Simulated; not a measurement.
All-electron atom: the nobelium ion No54+ in [Kr] 4d10 4f1.75 5d0.25 (fractional occupations, a model configuration). Method: scalar-relativistic Kohn-Sham, SCAN, spin-polarised, spherical densities, finite nucleus; open shells are filled with parallel spins first (spin-orbit coupling, left out, can overturn this in heavy ions); meta-GGA in the generalised Kohn-Sham scheme; Fermi nuclear charge, rms radius 5.9 fm (estimated from 0.836 A^(1/3) + 0.57 fm); computed with a radial shooting solver on a logarithmic mesh with Libxc functionals.

Radial electron density D(r) = 4 pi r^2 rho(r):

```
   r/bohr * D(r) (the largest magnitude, 207, reaches the edge; | marks zero)
 0.002015 |                    *
  0.00229 |                       *
 0.002603 |                          *
 0.002958 |                            *
 0.003362 |                               *
 0.003821 |                                  *
 0.004343 |                                    *
 0.004936 |                                      *
  0.00561 |                                       *
 0.006377 |                                        *
 0.007247 |                                        *
 0.008237 |                                       *
 0.009362 |                                      *
  0.01064 |                                    *
  0.01209 |                                   *
  0.01374 |                                  *
  0.01562 |                                  *
  0.01775 |                                    *
  0.02018 |                                      *
  0.02293 |                                          *
  0.02607 |                                               *
  0.02939 |                                                   *
   0.0334 |                                                      *
  0.03796 |                                                      *
  0.04315 |                                                    *
  0.04904 |                                                *
  0.05574 |                                             *
  0.06335 |                                           *
    0.072 |                                            *
  0.08183 |                                               *
    0.093 |                                                  *
   0.1057 |                                                   *
   0.1201 |                                              *
   0.1365 |                                      *
   0.1552 |                             *
   0.1764 |                        *
   0.2005 |                        *
   0.2278 |                          *
    0.259 |                          *
   0.2943 |                       *
   0.3345 |                 *
   0.3802 |          *
   0.4321 |    *
   0.4911 | *
   0.5582 |*
   0.6344 *
    0.721 *
   0.8195 *
   0.9314 *
    1.059 *
    1.203 *
```

D(r) has 4 maxima, at r = 0.00685, 0.0365, 0.0999, 0.251 bohr, and minima at 0.0145, 0.0644, 0.190 bohr, inside which lie 1.80, 10.74, 29.37 electrons.

The calculation behind this took 0.19 s of wall time on one thread (processor not recorded).
